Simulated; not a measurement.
Task: Bk37+, 60 electrons, occupied as [Kr] 4d10 4f14. Calculated with a radial shooting solver on a logarithmic mesh with Libxc functionals: Dirac Kohn-Sham, BLYP, spin-unpolarised, spherical densities, finite nucleus; Fermi nuclear charge, rms radius 5.82 fm (estimated from 0.836 A^(1/3) + 0.57 fm).

Spin-orbit splittings of the eigenvalues, e(l+1/2) - e(l-1/2), with zeta = 2 splitting/(2l+1) and mean radii in bohr:

shell  occ.  splitting (eV)  zeta (eV)  <r> j=l-1/2  <r> j=l+1/2
2p        6            5003       3336      0.04174      0.05266
3p        6            1174      782.7       0.1268       0.1462
3d       10           231.5      92.61       0.1256       0.1312
4p        6           323.7      215.8       0.2871       0.3226
4d       10               ?          ?       0.3152       0.3251
4f       14           16.91      4.830       0.3046       0.3091

Estimate the 4d splitting.

Result: 59.75 eV (zeta = 23.90 eV).

The run behind this took 0.12 s of wall time on one thread (processor not recorded).
